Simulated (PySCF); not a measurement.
A geometry optimisation, step by step.

Species: InMe2(S2COMe), C4H9InOS2.
Bonds: In1–C2, In1–C6, In1–S10, In1–S14, S10–C11, C11–O12, C11–S14, O12–C13. Hydrogens: H3, H4, H5 on C2; H7, H8, H9 on C6; H15, H16, H17 on C13.

Computed by this run: PySCF, PBE0-D3(BJ)/def2-SVP geometry optimisation, gas phase, def2 core potentials past Kr; density fitting, grid level 1; the optimiser is geomeTRIC in internal coordinates, started from a GFN2-xTB structure with every atom displaced at random (about 0.03 Å). 7 of its 10 geometries are shown. The frame can shift and turn from step to step; on so coarse a grid that alone can change the energy by a few meV, and forces under 0.02 eV/Å are noise.

Step 0: E = -33160.9332 eV, largest atomic force 6.767 eV/Å
```
atom  x, y, z in Å  |  force x, y, z in eV/Å
In1     1.445   -0.132    0.461   -0.567   0.423  -0.073
C2      1.835   -0.112    2.619    0.374  -1.585  -1.511
H3      2.617    0.582    2.769    1.187   1.249   0.242
H4      2.267   -1.100    2.875   -0.447   0.157   0.188
H5      0.990    0.172    3.201   -1.029   0.051   0.583
C6      2.574   -0.491   -1.375    0.884  -0.685   1.946
H7      2.033   -0.373   -2.276   -0.889   0.335  -1.163
H8      2.979   -1.517   -1.317   -0.108   0.086  -0.086
H9      3.438    0.179   -1.316    0.098   0.233  -0.225
S10    -0.219    1.921   -0.098    0.548  -0.190   0.157
C11    -1.367    0.681   -0.326    0.839   0.543   0.162
O12    -2.492    1.103   -0.775   -2.864   0.358  -1.033
C13    -3.623    0.189   -1.068    5.824  -2.040   2.778
S14    -1.088   -0.937   -0.018    0.443  -1.169   0.247
H15    -4.399    0.701   -1.405   -3.697   2.914  -1.648
H16    -3.221   -0.530   -1.765   -0.110  -0.526  -0.647
H17    -3.798   -0.337   -0.126   -0.487  -0.157   0.084
```

Step 2: E = -33161.5135 eV, largest atomic force 0.713 eV/Å
```
atom  x, y, z in Å  |  force x, y, z in eV/Å
In1     1.456   -0.121    0.437   -0.052   0.173  -0.038
C2      1.797   -0.111    2.562    0.159   0.128  -0.031
H3      2.567    0.650    2.789   -0.178  -0.112   0.009
H4      2.175   -1.089    2.889   -0.030  -0.040   0.062
H5      0.867    0.132    3.097    0.073  -0.019  -0.038
C6      2.626   -0.487   -1.333    0.062  -0.051   0.040
H7      2.012   -0.354   -2.238    0.052   0.001   0.117
H8      3.035   -1.507   -1.309   -0.025  -0.014  -0.057
H9      3.473    0.217   -1.352   -0.044   0.011  -0.065
S10    -0.175    1.857   -0.159    0.394  -0.158   0.138
C11    -1.310    0.604   -0.352    0.279   0.439   0.003
O12    -2.468    1.070   -0.760   -0.397  -0.592  -0.028
C13    -3.567    0.198   -0.991   -0.050   0.236  -0.086
S14    -0.974   -1.049   -0.061   -0.383   0.255  -0.142
H15    -4.387    0.863   -1.325    0.196  -0.334   0.097
H16    -3.316   -0.543   -1.767   -0.026   0.056   0.002
H17    -3.841   -0.333   -0.067   -0.030   0.021   0.016
```

Step 3: E = -33161.5573 eV, largest atomic force 0.192 eV/Å
```
atom  x, y, z in Å  |  force x, y, z in eV/Å
In1     1.450   -0.110    0.432   -0.036   0.095  -0.022
C2      1.784   -0.119    2.561    0.124   0.036  -0.062
H3      2.564    0.623    2.799   -0.094  -0.035   0.018
H4      2.140   -1.106    2.889   -0.037  -0.023   0.031
H5      0.858    0.139    3.092    0.016  -0.009  -0.017
C6      2.619   -0.491   -1.337    0.075  -0.046   0.089
H7      2.009   -0.341   -2.238    0.006   0.005   0.049
H8      3.007   -1.520   -1.322   -0.031  -0.014  -0.040
H9      3.479    0.195   -1.355   -0.030   0.020  -0.051
S10    -0.142    1.897   -0.156   -0.012  -0.065   0.012
C11    -1.309    0.672   -0.362    0.132   0.064   0.002
O12    -2.485    1.095   -0.768   -0.047  -0.117   0.024
C13    -3.547    0.177   -0.982   -0.030   0.127  -0.038
S14    -0.996   -0.984   -0.077   -0.119   0.080  -0.048
H15    -4.399    0.787   -1.318    0.119  -0.142   0.052
H16    -3.269   -0.562   -1.749   -0.016   0.020  -0.002
H17    -3.791   -0.352   -0.049   -0.020   0.003   0.004
```

Step 4: E = -33161.5628 eV, largest atomic force 0.112 eV/Å
```
atom  x, y, z in Å  |  force x, y, z in eV/Å
In1     1.450   -0.100    0.422    0.016   0.047  -0.016
C2      1.761   -0.122    2.551    0.041  -0.013  -0.005
H3      2.536    0.614    2.813   -0.024  -0.002   0.016
H4      2.097   -1.114    2.886   -0.016  -0.004   0.003
H5      0.826    0.139    3.065   -0.008   0.001  -0.003
C6      2.628   -0.494   -1.336    0.049  -0.029   0.041
H7      2.014   -0.336   -2.233   -0.010   0.001   0.002
H8      3.003   -1.528   -1.328   -0.018  -0.003  -0.016
H9      3.492    0.186   -1.364   -0.012   0.007  -0.021
S10    -0.129    1.911   -0.169   -0.004  -0.002  -0.006
C11    -1.297    0.692   -0.374    0.023  -0.022   0.044
O12    -2.482    1.106   -0.762   -0.006   0.010  -0.005
C13    -3.529    0.173   -0.962   -0.103   0.023  -0.038
S14    -0.995   -0.966   -0.100    0.017   0.010  -0.015
H15    -4.399    0.760   -1.284    0.051  -0.022   0.017
H16    -3.252   -0.558   -1.737   -0.001  -0.001   0.005
H17    -3.754   -0.363   -0.028    0.004  -0.002  -0.003
```

Step 6: E = -33161.5653 eV, largest atomic force 0.049 eV/Å
```
atom  x, y, z in Å  |  force x, y, z in eV/Å
In1     1.468   -0.085    0.409    0.037   0.019   0.006
C2      1.730   -0.125    2.545   -0.035  -0.011   0.012
H3      2.492    0.608    2.846    0.016   0.002   0.002
H4      2.046   -1.122    2.883    0.007   0.000  -0.008
H5      0.777    0.133    3.029   -0.005  -0.001  -0.004
C6      2.661   -0.496   -1.336   -0.024   0.001  -0.018
H7      2.043   -0.337   -2.231   -0.002  -0.001  -0.005
H8      3.021   -1.535   -1.330    0.005   0.001   0.011
H9      3.528    0.179   -1.376    0.006  -0.005   0.008
S10    -0.120    1.916   -0.186    0.004   0.004   0.002
C11    -1.285    0.692   -0.381   -0.045  -0.018  -0.003
O12    -2.478    1.106   -0.749    0.035   0.022   0.005
C13    -3.530    0.177   -0.944    0.013  -0.029   0.009
S14    -0.971   -0.965   -0.128    0.005  -0.004  -0.005
H15    -4.400    0.768   -1.247   -0.028   0.023  -0.010
H16    -3.266   -0.548   -1.730    0.005  -0.003   0.000
H17    -3.743   -0.369   -0.012    0.005  -0.002  -0.002
```

Step 8: E = -33161.5658 eV, largest atomic force 0.026 eV/Å
```
atom  x, y, z in Å  |  force x, y, z in eV/Å
In1     1.482   -0.073    0.402    0.006   0.007   0.007
C2      1.697   -0.131    2.543   -0.010   0.002   0.001
H3      2.456    0.595    2.871    0.001  -0.005  -0.002
H4      2.001   -1.134    2.875    0.002  -0.002   0.000
H5      0.734    0.125    3.004    0.002  -0.003   0.000
C6      2.682   -0.495   -1.334   -0.020   0.002  -0.016
H7      2.070   -0.336   -2.233    0.005   0.001   0.003
H8      3.033   -1.537   -1.319    0.006   0.001   0.006
H9      3.555    0.172   -1.373    0.004  -0.002   0.005
S10    -0.113    1.922   -0.193    0.002  -0.005   0.001
C11    -1.277    0.695   -0.390    0.007   0.009   0.005
O12    -2.473    1.111   -0.745   -0.011  -0.012  -0.005
C13    -3.526    0.181   -0.936    0.025   0.003   0.005
S14    -0.955   -0.962   -0.152   -0.005  -0.002  -0.004
H15    -4.400    0.774   -1.226   -0.009   0.000  -0.003
H16    -3.267   -0.538   -1.728   -0.004   0.002  -0.004
H17    -3.726   -0.371   -0.005   -0.004   0.001   0.000
```

Step 9: E = -33161.5658 eV, largest atomic force under 0.02 eV/Å
```
atom  x, y, z in Å  |  force x, y, z in eV/Å
In1     1.483   -0.069    0.404   -0.006   0.001   0.002
C2      1.691   -0.135    2.545    0.005   0.001  -0.003
H3      2.450    0.587    2.879   -0.004  -0.003   0.000
H4      1.993   -1.140    2.873   -0.002  -0.002   0.001
H5      0.726    0.121    3.004    0.001  -0.002   0.003
C6      2.684   -0.493   -1.331   -0.002   0.000  -0.003
H7      2.074   -0.334   -2.232    0.003   0.001   0.002
H8      3.032   -1.536   -1.312    0.001   0.001   0.000
H9      3.560    0.170   -1.368    0.000   0.001   0.001
S10    -0.112    1.925   -0.191   -0.002  -0.002   0.003
C11    -1.276    0.698   -0.391    0.019   0.003  -0.002
O12    -2.471    1.114   -0.747   -0.013  -0.006  -0.003
C13    -3.523    0.183   -0.941    0.001   0.010  -0.001
S14    -0.953   -0.959   -0.157   -0.002   0.001   0.000
H15    -4.398    0.776   -1.230    0.005  -0.006   0.001
H16    -3.263   -0.534   -1.734   -0.002   0.002  -0.002
H17    -3.723   -0.372   -0.011   -0.003   0.000  -0.001
```

Task: Summarise the path.

Result: The energy falls by 14.59 kcal/mol from step 0 to step 9; nine tenths of that is first reached at step 2. It never rises by more than 0.2 meV. The largest force goes from 6.767 to under 0.02 eV/Å. Among the bonds C13–H15 changes most, from 0.989 to 1.096 Å; the atoms move by 0.161 Å rms after alignment.

The cost below is that of the whole optimisation. Time: 3.8 min; peak memory 0.75 GiB. Hardware: an Arm Neoverse V1 with one thread, shared host.
